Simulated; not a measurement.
Removal energies from the mendelevium ion Md10+, [Hg] 5f7 6p4, by Delta-SCF beside the eigenvalue of the level emptied. Calculated with a radial shooting solver on a logarithmic mesh with Libxc functionals: scalar-relativistic Kohn-Sham, PBE, spin-polarised, spherical densities, finite nucleus; Fermi nuclear charge, rms radius of each element as measured or else 0.836 A^(1/3) + 0.57 fm. Open shells are filled with parallel spins first.

| removed from | final configuration | Delta-SCF (eV) | -eigenvalue (eV) |
|---|---|---|---|
| 6p | [Hg] 5f7 6p3 | 172.97 | 165.18 |
| 5f | [Hg] 5f6 6p4 | 183.54 | 172.02 |
| 6s | [Xe] 4f14 5d10 5f7 6s1 6p4 | 221.42 | 212.42 |
| 5d | [Xe] 4f14 5d9 5f7 6s2 6p4 | 323.00 | 310.42 |

Time and hardware: 5 timed runs behind this took 0.32 to 0.35 s of wall time each (median 0.32 s), on one thread (processor not recorded).
